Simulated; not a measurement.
Task: Species: Pa3+. Configuration: [Rn] 7p2 (not the ground configuration). Calculated with a radial shooting solver on a logarithmic mesh with Libxc functionals: Dirac Kohn-Sham, PBE, spin-unpolarised, spherical densities, finite nucleus; open shells fill j = l - 1/2 first; Fermi nuclear charge, rms radius 5.6995 fm. Some entries of the table are withheld. Estimate them.

orbital,occ.,eigenvalue (hartree),r(max) (bohr),<r> (bohr)
1s1/2,2,-4140.421,(1),0.01388
2s1/2,2,-771.2717,0.04938,0.05750
2p1/2,2,-744.2054,0.03532,0.04661
2p3/2,4,-610.9963,0.04413,0.05670
3s1/2,2,(2),0.1393,0.1497
3p1/2,2,(3),0.1290,0.1406
3p3/2,4,(4),0.1465,0.1588
3d3/2,4,-131.8764,0.1128,0.1370
3d5/2,6,-125.6306,0.1174,0.1424
4s1/2,2,-50.37113,0.3103,(5)
4p1/2,2,-44.74499,0.3062,0.3242
4p3/2,4,-36.81142,0.3403,0.3605
4d3/2,4,-27.75584,(6),0.3578
4d5/2,6,-26.29177,(7),0.3688
4f5/2,6,-14.40613,0.2887,0.3595
4f7/2,8,-14.02856,0.2930,0.3650
5s1/2,2,-12.17803,0.6474,0.6821
5p1/2,2,-10.00756,0.6668,0.7103
5p3/2,4,-8.15195,0.7381,0.7881
5d3/2,4,-4.95051,(8),0.8838
5d5/2,6,-4.67296,(9),0.9109
6s1/2,2,-2.90534,1.364,1.462
6p1/2,2,-2.24205,1.476,1.604
6p3/2,4,-1.88641,1.642,1.787
7p1/2,2,-0.76536,3.337,3.528
7p3/2,0,-0.69058,3.650,3.838

Result: 
(1) 1s1/2 r(max) (bohr): 0.008290
(2) 3s1/2 eigenvalue (hartree): -195.0197
(3) 3p1/2 eigenvalue (hartree): -182.5579
(4) 3p3/2 eigenvalue (hartree): -151.9581
(5) 4s1/2 <r> (bohr): 0.3258
(6) 4d3/2 r(max) (bohr): 0.3283
(7) 4d5/2 r(max) (bohr): 0.3382
(8) 5d3/2 r(max) (bohr): 0.8001
(9) 5d5/2 r(max) (bohr): 0.8235

The run behind this needed 0.15 s (wall time) on one thread (processor not recorded).
